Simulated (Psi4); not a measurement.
## Nuclear repulsion and electron count by hand

System: ClK, singlet, at a GFN2-xTB geometry (such geometries of metal compounds can be far from the true shape). Level: B3LYP/STO-3G run with Psi4 1.11. Sums are taken with unrounded values, so a last digit can differ.

Coordinates (Å):

```
atom        x        y         z
----  -------  -------  --------
K1    0.00000  0.00000  -1.21785
Cl2   0.00000  0.00000   1.36113
```

Q: Work out the nuclear repulsion energy and the numbers of alpha and beta electrons.

A: In atomic units each pair adds Z_i Z_j / r_ij, with r in bohr (1 bohr = 0.529177 Å).
| pair | r (Å) | r (bohr) | Z_i Z_j | term (Eh) |
|---|---|---|---|---|
| K1-Cl2 | 2.5790 | 4.8736 | 323 | 66.2760 |
The sum is 66.2760 Eh; Psi4 gives 66.2760 Eh. The atomic numbers add up to 36, so at charge +0 there are 36 electrons; multiplicity 1 means 0 unpaired, so 18 alpha and 18 beta.
